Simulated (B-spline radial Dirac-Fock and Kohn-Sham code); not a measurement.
These are calculated numbers from a radial B-spline solver; the model is configuration-average Dirac-Fock orbitals.

**Question.** This computed X-ray form factor belongs to an atom or ion in its tabulated ground configuration. Which?

```tsv
sin θ/λ (Å⁻¹)	f₀
0.2	13.541
0.45	11.964
0.8	9.275
0.9	8.610
1.6	5.627
2.5	3.292
3	2.420
5	1.212
6	1.034
```

**Answer.** Ge¹⁸⁺, with 14 electrons in [Ne] 3s2 3p2. f₀ tends to the number of electrons as s goes to zero, which the first rows give only roughly, and the rate of fall reflects the nuclear charge, 32.

**Question.** This computed X-ray form factor belongs to an atom or ion in its tabulated ground configuration. Which?

| sin θ/λ (Å⁻¹) | f₀ |
| --- | --- |
| 0.1 | 35.773 |
| 0.3 | 34.051 |
| 0.4 | 32.673 |
| 0.6 | 29.300 |
| 0.7 | 27.482 |
| 2 | 12.218 |
| 2.5 | 9.188 |
| 5 | 4.190 |
| 6 | 3.375 |

**Answer.** Ho³¹⁺, with 36 electrons in [Ar] 3d10 4s2 4p6. f₀ tends to the number of electrons as s goes to zero, which the first rows give only roughly, and the rate of fall reflects the nuclear charge, 67.

**Question.** This computed X-ray form factor belongs to an atom or ion in its tabulated ground configuration. Which?

| sin θ/λ (Å⁻¹) | f₀ |
| --- | --- |
| 0.17 | 2.997 |
| 0.22 | 2.994 |
| 0.28 | 2.991 |
| 0.55 | 2.965 |
| 0.88 | 2.911 |
| 1.4 | 2.787 |
| 2.22 | 2.528 |
| 2.8 | 2.330 |
| 3.53 | 2.096 |

**Answer.** I⁵⁰⁺, with 3 electrons in [He] 2s1. f₀ tends to the number of electrons as s goes to zero, which the first rows give only roughly, and the rate of fall reflects the nuclear charge, 53.

**Question.** This computed X-ray form factor belongs to an atom or ion in its tabulated ground configuration. Which?

```
sin θ/λ (Å⁻¹)     f₀
          0.1  7.999
          0.2  7.995
         0.25  7.993
          0.4  7.981
            1  7.883
          1.8  7.629
            2  7.546
          2.5  7.307
            4  6.397
```

**Answer.** Md⁹³⁺, with 8 electrons in [He] 2s2 2p4. f₀ tends to the number of electrons as s goes to zero, which the first rows give only roughly, and the rate of fall reflects the nuclear charge, 101.

**Question.** This computed X-ray form factor belongs to an atom or ion in its tabulated ground configuration. Which?

| sin θ/λ (Å⁻¹) | f₀ |
| --- | --- |
| 0.07 | 9.998 |
| 0.09 | 9.996 |
| 0.14 | 9.991 |
| 0.26 | 9.967 |
| 0.6 | 9.828 |
| 0.74 | 9.740 |
| 1.38 | 9.135 |
| 2.1 | 8.147 |
| 3.2 | 6.365 |

**Answer.** Tb⁵⁵⁺, with 10 electrons in [He] 2s2 2p6. f₀ tends to the number of electrons as s goes to zero, which the first rows give only roughly, and the rate of fall reflects the nuclear charge, 65.
